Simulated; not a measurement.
Results of a calculation; reference values are marked as such.
Removal energies from the fermium ion Fm3+, [Rn] 5f11, by Delta-SCF beside the eigenvalue of the level emptied. Code: a radial shooting solver on a logarithmic mesh with Libxc functionals. Model: scalar-relativistic Kohn-Sham, PBEsol, spin-polarised, spherical densities, finite nucleus; Fermi nuclear charge, rms radius of each element as measured or else 0.836 A^(1/3) + 0.57 fm. Open shells are filled with parallel spins first.

removed from          final configuration  Delta-SCF (eV)  -eigenvalue (eV)
5f                              [Rn] 5f10          42.005            33.926
6p                          [Hg] 5f11 6p5          58.949            52.564
6s            [Xe] 4f14 5d10 5f11 6s1 6p6          95.833            88.503
5d             [Xe] 4f14 5d9 5f11 6s2 6p6          175.58            166.33

Run times: 5 timed runs behind this took 0.45 to 0.47 s of wall time each (median 0.46 s), on one thread (processor not recorded).
